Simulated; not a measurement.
Family: H-ended zinc-blende GaN [110] rods of face-fused cages. Isolated molecules, 0 K electronic values unless said otherwise. Each species was relaxed from one start; no search for lower structures was made at this level. All members: neutral, multiplicity 1. The rods are polar: the dipole grows from 12 D (2 cages) to 60 D (10 cages), so the gap reflects the built-in field as well as confinement. Level: PBE-D3(BJ)/def2-SVP.

```csv
species,n (atoms other than H),1/n,HOMO–LUMO gap (eV)
Ga23N23H52 rod of 10 cages,46,0.0217,0.97
Ga19N19H44 rod of 8 cages,38,0.0263,1.44
Ga15N15H36 rod of 6 cages,30,0.0333,2.06
Ga11N11H28 rod of 4 cages,22,0.0455,withheld
Ga7N7H20 rod of 2 cages,14,0.0714,4.17
```

### Question
Fit HOMO–LUMO gap = a + b·x to the 4 complete rows by least squares, with x = 1/n. Give a, b and the rms residual, and predict the withheld value.

### Answer
Means of the 4 rows: x̄ = 0.038175, ȳ = 2.16 eV. Σ(x − x̄)² = 0.0015401 and Σ(x − x̄)(y − ȳ) = 0.095425, so b = 61.960 and a = ȳ − b·x̄ = -0.205 eV. The rms residual is 0.134 eV. At x = 0.0455 the line gives 2.61 eV. The run for Ga11N11H28 rod of 4 cages gave 2.89 eV, so the line is off by 0.28 eV, more than twice the rms residual. The negative intercept is not the gap of an infinite rod: the line is only a rough description of these polar rods over the sizes shown.

Codes: unnamed code.
